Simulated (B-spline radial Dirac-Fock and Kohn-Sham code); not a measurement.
# L3 emission of No⁺

System: No⁺ in the configuration [Rn] 5f14 7p1 (not the ground configuration).

Model: a relativistic independent-particle model: LDA orbitals of the hole state, radiative multipoles to third order, Auger rates from the Coulomb interaction with a continuum orbital, Dirac-Fock energies. Program: an atomic code on a B-spline grid.

```
 line  multipole  energy (eV)  width (meV)  share (%)
L3-M1         E1      14166.3          303       5.24
L3-M2         E2      14611.7         4.07     0.0704
L3-M3         E2      16138.5         3.79     0.0655
L3-M4         E1      16819.9          432       7.47
L3-M5         E1      17105.5         3790       65.5
L3-N1         E1      19747.3         78.7       1.36
L3-N4         E1      20701.7         90.2       1.56
L3-N5         E1      20775.7          839       14.5
L3-N6         E2      21204.8         1.70     0.0294
L3-N7         E2      21225.1         9.26      0.160
L3-O1         E1      21356.5         21.9      0.379
L3-O4         E1      21683.3         19.5      0.337
L3-O5         E1      21699.5          181       3.13
L3-P1         E1      21782.1         4.37     0.0756
L3-O7         E2      21846.4         1.33     0.0230
```

The listed lines hold 100.0 % of the radiative rate. The radiative width is 5.78 eV in the length form and 5.87 eV in the velocity form; the two differ because the transition energies are not eigenvalue differences of the potential that gave the orbitals.

Values without a named source are computed, but for edge energies of neutral atoms, which are taken from tables.
